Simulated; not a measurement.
The thallium ion Tl4+, configuration [Xe] 4f14 5d9. All-electron calculation, non-relativistic Kohn-Sham, LDA (Slater exchange, Perdew-Wang correlation), spin-unpolarised, spherical densities, point nucleus; relativity is left out, which matters for an element this heavy. Program: a radial shooting solver on a logarithmic mesh with Libxc functionals.

Normalised radial functions P(r) = r R(r), r in bohr:

r,4d,5p
0.002521,0.0002,0.0067
0.003336,0.0005,0.0114
0.004413,0.0011,0.0191
0.005839,0.0024,0.0315
0.007726,0.0052,0.0509
0.01022,0.0114,0.0803
0.01353,0.0241,0.1222
0.0179,0.0497,0.1771
0.02368,0.0989,0.2395
0.03133,0.1875,0.2925
0.04146,0.3337,0.3037
0.05485,0.5452,0.2293
0.07258,0.7933,0.0405
0.09603,0.9772,-0.2253
0.1271,0.9182,-0.4219
0.1681,0.4462,-0.3448
0.2224,-0.4096,0.0686
0.2943,-1.2873,0.5383
0.3894,-1.6877,0.5805
0.5152,-1.4341,0.0141
0.6817,-0.8343,-0.7633
0.902,-0.3245,-1.1573
1.193,-0.0792,-0.9803
1.579,-0.0110,-0.5398
2.089,-0.0007,-0.1927
2.765,0.0000,-0.0411
3.658,0.0000,-0.0046

4d: eigenvalue -426.22 eV, 1 radial node at r = 0.197 bohr, <r> = 0.443 bohr, 90 % of the charge inside 0.658 bohr. 5p: eigenvalue -114.68 eV, 3 radial nodes at r = 0.0760, 0.214, 0.518 bohr, <r> = 1.04 bohr, 90 % of the charge inside 1.50 bohr.

Timing: the calculation behind this took 0.15 s on one thread (processor not recorded).
